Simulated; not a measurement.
Species: Am38+. Configuration: [Kr] 4d10 4f11. Calculated with a radial shooting solver on a logarithmic mesh with Libxc functionals: Dirac Kohn-Sham, LB94 model potential, spin-unpolarised, spherical densities, finite nucleus; open shells fill j = l - 1/2 first; Fermi nuclear charge, rms radius 5.9048 fm.

Spin-orbit splittings of the eigenvalues, e(l+1/2) - e(l-1/2), with zeta = 2 splitting/(2l+1) and mean radii in bohr:

shell  occ.  splitting (eV)  zeta (eV)  <r> j=l-1/2  <r> j=l+1/2
2p        6            4531       3021      0.04320      0.05385
3p        6            1058      705.3       0.1308       0.1496
3d       10           211.6      84.64       0.1287       0.1342
4p        6           294.3      196.2       0.2948       0.3290
4d       10           55.51      22.20       0.3209       0.3305
4f       11           15.94      4.553       0.3078       0.3122
5p        0           107.0      71.34       0.5573       0.6030

Run time: the calculation behind this needed 0.09 s of wall time on one thread (processor not recorded).
